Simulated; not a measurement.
Calculated with an electronic-structure code (gas phase, PBE0-D4/def2-TZVP geometries, no zero-point term in ΔE). CCSD(T)/CBS adds triple-zeta CCSD(T) − MP2 to the extrapolated MP2 energy (def2 sets, frozen cores). Functionals use def2-TZVPP. B3LYP here is the variant with VWN-RPA as its local correlation; programs differ in this. def2 core potentials past Kr. For Br, Sn outer-core shells are correlated without core-valence functions, which leaves a few kJ/mol of doubt a bond. Scalar relativity is left out up to krypton. One conformer a species, not always the lowest.

`CC(C)C(C)C(C)C` + `[OH][SnH]([OH])[Br]` → `C[O][SnH]([OH])[Br]` + `CC(C)CC(C)C`  (substitution at a C–C bond)

`CC(C)C(C)C(C)C`:

Z-matrix (Å, degrees):
```
C
C 1 1.525
H 1 1.093 2 110.1
H 1 1.090 2 113.0 3 120.4
H 1 1.093 2 111.1 3 -118.6
C 2 1.546 1 114.9 3 -172.9
C 2 1.524 1 109.3 3 62.2
H 2 1.098 1 107.7 3 -54.1
C 6 1.523 2 112.8 1 -37.7
C 6 1.540 2 113.0 1 92.8
H 6 1.098 2 105.7 1 -153.6
H 7 1.095 2 110.9 1 66.6
H 7 1.093 2 111.3 1 -52.8
H 7 1.093 2 111.4 1 -173.4
H 9 1.092 6 112.3 2 70.1
H 9 1.091 6 111.3 2 -169.1
H 9 1.093 6 110.9 2 -50.0
C 10 1.523 6 111.6 2 171.6
C 10 1.523 6 115.0 2 -62.1
H 10 1.098 6 105.4 2 55.6
H 18 1.093 10 110.7 6 -169.1
H 18 1.094 10 111.5 6 -49.0
H 18 1.093 10 111.5 6 71.5
H 19 1.091 10 112.1 6 62.5
H 19 1.094 10 111.7 6 -59.0
H 19 1.093 10 110.2 6 -178.0
```

`[OH][SnH]([OH])[Br]`:

Cartesian coordinates in Å:
```
O -0.987 0.315 -1.320
Sn -0.071 -0.484 0.205
O -0.093 0.826 1.639
Br 2.252 -0.858 -0.559
H -0.421 0.378 -2.094
H -0.805 -1.891 0.784
H 0.125 1.714 1.345
```

`C[O][SnH]([OH])[Br]`:

Z-matrix (Å, degrees):
```
C
O 1 1.410
H 1 1.093 2 107.7
H 1 1.097 2 112.1 3 118.7
H 1 1.096 2 112.4 3 -119.0
Sn 2 1.947 1 122.5 3 170.7
Br 6 2.474 2 106.1 1 -41.3
O 6 1.939 2 104.2 1 -158.2
H 6 1.694 2 115.7 1 82.6
H 8 0.961 6 112.7 2 43.5
```

`CC(C)CC(C)C`:

```xyz
23

C     0.245   -0.979    1.867
C    -0.817   -0.491    0.892
C    -2.015   -1.431    0.892
C    -0.274   -0.340   -0.526
C     0.910    0.606   -0.714
C     0.596    2.021   -0.252
C     1.349    0.605   -2.172
H    -0.177   -1.120    2.866
H     0.655   -1.940    1.542
H     1.076   -0.276    1.957
H    -1.168    0.491    1.234
H    -2.451   -1.521    1.890
H    -1.719   -2.434    0.567
H    -2.796   -1.080    0.214
H     0.012   -1.335   -0.893
H    -1.090   -0.002   -1.179
H     1.749    0.230   -0.116
H     0.366    2.065    0.815
H    -0.266    2.423   -0.795
H     1.442    2.689   -0.435
H     1.601   -0.403   -2.511
H     2.225    1.241   -2.325
H     0.548    0.982   -2.817
```

```
             level  ΔE (kcal/mol)
         r2SCAN-D4           10.0
           PBE0-D4           10.4
          B3LYP-D4            8.9
            B2PLYP            8.8
     HF/def2-TZVPP            5.3
SCS-MP2/def2-TZVPP           10.7
     HF/def2-QZVPP            5.2
      HF/CBS(def2)            5.1
```

Problem. What does CCSD(T)/CBS give? (Estimate.)

Solution. The calculation gave: +11.1 kcal/mol. The listed levels differ from it by -1.1, -0.7, -2.2, -2.3, -5.8, -0.4, -5.9, -6.0 kcal/mol.

Largest T1 diagnostic among the species: 0.012.

The D4 term adds +2.1 kcal/mol with B3LYP and +1.2 kcal/mol with PBE0; it sums over pairs of atoms, weighted by their polarisabilities, and B3LYP, whose exchange is more repulsive, gets the larger term. In def2-TZVPP, CCSD(T) changes the Hartree–Fock value by +5.8 kcal/mol (the triples alone add +0.6 kcal/mol) and MP2 changes it by +7.3 kcal/mol.

CCSD(T)/CBS has its own doubt, a few kJ/mol and more with outer-core shells, so smaller differences from it don't rank the levels.

Wall times of runs on species here (7 to 26 atoms): PBE0-D4/def2-TZVPP single point (4 runs), 2.1 to 8.5 s each on 2 to 6 threads, plus one NVIDIA H100 GPU for 2 of the runs; r2SCAN-D4/def2-TZVPP single point (4 runs), 2.8 to 8.5 s each on 2 to 6 threads, plus one NVIDIA H100 GPU for 2 of the runs; MP2/def2-QZVPP single point (4 runs), 5 to 21 s each on one NVIDIA H100 GPU, with 2 to 6 threads; CCSD(T)/def2-TZVPP single point (4 runs), 5.5 to 53 s each on one NVIDIA H100 GPU, with 2 to 6 threads; PBE0-D4/def2-TZVP relaxation (4 runs), 7.5 to 50 s each on one NVIDIA H100 GPU, with 2 to 6 threads; PBE0-D4/def2-TZVP vibrational analysis, 82 s on one NVIDIA H100 GPU, with 2 threads. The processor was AMD EPYC 7R13 (where recorded). Some hosts and some GPUs were shared, and the program was a development build.
